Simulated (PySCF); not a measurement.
Al2(mu-F)2(H)4 (Al₂F₂H₄), SMILES [AlH2][F].[AlH2][F] (of the two monomers; the molecule is their bridged dimer), neutral, multiplicity 1.

The structure is a stationary point at r2SCAN-D4/def2-SVP. The isomer is the one that the SMILES or the coordinates give; other isomers of the formula were not compared.

These are HF/def2-TZVP in PySCF values and carry that method's errors.

Symmetry labels are those of the subgroup D2h that the program uses (full group D2h).

Computed valence orbital energies around the gap with their symmetry:
| orbital | symmetry | energy (eV) |
|---|---|---|
| HOMO−7 | B3g | -20.02 |
| HOMO−6 | B3u | -19.55 |
| HOMO−5 | B1g | -18.75 |
| HOMO−4 | B2u | -18.33 |
| HOMO−3 | Ag | -14.44 |
| HOMO−2 | B1u | -13.86 |
| HOMO−1 | B2g | -12.04 |
| HOMO | B3u | -11.93 |
| LUMO | B2u | 1.96 |
| LUMO+1 | B3g | 2.79 |
| LUMO+2 | Ag | 2.92 |
| LUMO+3 | B1u | 3.21 |
